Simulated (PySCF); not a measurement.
C3H7BO2, SMILES C1[C@@H](O)B(O1)C. Geometry: B3LYP-D3(BJ)/def2-SVP. The structure was generated by enumeration; whether it is a known compound was not checked. The values are those of a single conformer.

Computed equilibrium geometry at B3LYP-D3(BJ)/def2-SVP (PySCF confirms it by a frequency run) as a Z-matrix (one conformer of several):
```
B
O 1 1.3712
C 2 1.4578 1 92.10
H 3 1.1017 2 110.73 1 -111.85
H 3 1.1030 4 110.22 2 122.78
C 3 1.5540 4 113.19 5 134.25
O 6 1.4080 3 118.18 4 -4.42
H 7 0.9661 6 108.90 3 -80.69
H 6 1.1081 7 112.59 8 51.66
C 1 1.5558 2 127.59 3 174.56
H 10 1.1008 1 112.97 2 0.61
H 10 1.1041 11 108.85 1 -123.32
H 10 1.1045 11 108.78 12 -114.97
```
Charge 0, spin multiplicity 1.
